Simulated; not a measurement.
Reactions of H2S2Si (`S[Si]S`).

Calculated with an electronic-structure code (gas phase, PBE0-D4/def2-TZVP geometries, no zero-point term in ΔE). CBS: MP2 limit from def2 TZ/QZ plus the TZ coupled-cluster correction, frozen cores. Small cases extrapolate CCSD(T) itself. DFT in def2-TZVPP. No spin–orbit coupling; open shells (•) take unrestricted orbitals. Spin–orbit coupling would lower the free atoms: a little for S, Si. Elements past krypton have def2 core potentials. For Br, Hf, Sn outer-core shells are correlated without core-valence functions, so the limit isn't a true one: a few kJ/mol of doubt a bond, and 10 to 20 or more in all where bonds break to atoms. Scalar relativity is left out up to krypton. Each species was taken in one conformer, which may not be the lowest.

```
                                                                    reaction  r2SCAN-D4 (kcal/mol)  CCSD/CBS(def2) (kcal/mol)
                    `S[Si]S` + `[CH3][Sn][Br]` → `S[Si]Br` + `[CH3][Sn][SH]`                   3.6                        3.9
                                 `S[Si]S` + `CC(C)BN` → `N[Si]S` + `CC(C)BS`                   9.1                        8.5
                                             `S[Si]S` + H₂O → `O[Si]S` + H₂S                  -4.1                       -5.7
                                             `S[Si]S` + CH₄ → `C[Si]S` + H₂S                  27.1                       24.6
`S[Si]S` + `[OH][Hf]([F])([Cl])[Cl]` → `S[Si]Cl` + `[OH][Hf]([F])([SH])[Cl]`                  10.0                        9.5
                                            `S[Si]S` + HCl → `S[Si]Cl` + H₂S                  -6.7                       -7.7
                                            `S[Si]S` + HBr → `S[Si]Br` + H₂S                  -7.0                       -8.1
                               `S[Si]S` + `CSC(O)=S` → `CS[Si]S` + `OC(=S)S`                   0.6                        0.1
                                       `S[Si]S` + `CSCF` → `C[Si]S` + `FCSS`                  20.6                       20.2
                                                `S[Si]S` → 2 H• + 2 S• + Si•                 349.6                      338.1
```

(1) Give the CCSD(T)/CBS values in the same order. (Estimate.)

Largest T1 diagnostic: 0.017, for `OC(=S)S`.

Extrapolated directly: `S[Si]S` + H₂O → `O[Si]S` + H₂S; `S[Si]S` + HCl → `S[Si]Cl` + H₂S; `S[Si]S` → 2 H• + 2 S• + Si•.

Answers

(1) The calculation gave: 3.5, 8.7, -4.5, 25.3, 9.4, -7.2, -7.7, 0.4, 20.4, 348.1 kcal/mol.

Wall-clock times of runs on species here (2 to 15 atoms): PBE0-D4/def2-TZVPP single point (22 runs), 0.2 to 4.7 s each on 2 to 4 threads; r2SCAN-D4/def2-TZVPP single point (22 runs), 0.45 to 7 s each on 2 to 4 threads; CCSD(T)/def2-TZVPP single point (22 runs), 0.25 s to 14 min each on 2 to 4 threads, plus one NVIDIA H100 GPU for 2 of the runs; PBE0-D4/def2-TZVP relaxation (22 runs), 0.6 to 81 s each on 2 to 4 threads; PBE0-D4/def2-TZVP vibrational analysis (20 runs), 0.8 s to 3.7 min each on 2 to 4 threads. They ran on various AMD EPYC and Arm Neoverse processors (where recorded). Some hosts and some GPUs were shared, and the program was a development build.
